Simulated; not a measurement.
Mg, singlet; HF/6-31G.

This input is right and runs as meant.

The program was given this input:
Input:
```yaml
crystal:
  periodic: [false, false, false]
  atoms:
    - {symbol: Mg, position_ang: [0.00000000, 0.00000000, 0.00000000]}
basis:
  gaussian:
    orbitals: 6-31G
hamiltonian:
  xc: hf
```

It converges to -199.59522 Eh.

Edit:
```diff
   xc: hf
+magnetization: {spin_polarized: true, initial_magnetization: 1}
```

What happens when this is run?

initial_magnetization was given the multiplicity, not the unpaired electrons. The program stops before any SCF cycle: `Error: a molecule whose nuclei and cores have a total charge of 12 cannot have a net charge of 0 together with 1 unpaired electrons`.

Edit:
```diff
   xc: hf
+accuracy: tight
```

Predict the outcome of the edited job.

accuracy has a value that isn't offered. The program stops before any SCF cycle: `Error: YAML parse error: error: line 10 column 1: unknown variant 'tight', expected one of low, medium, high`.

Edit:
```diff
   xc: hf
+total_charge: 1
```

What happens when this is run?

The charge was typed as 1. The run ends without an error, but with the wrong result: -199.35211 Eh against -199.59522 Eh for the correct input (152.6 kcal/mol). Signs: <S^2> 0.75 in place of 0.00.
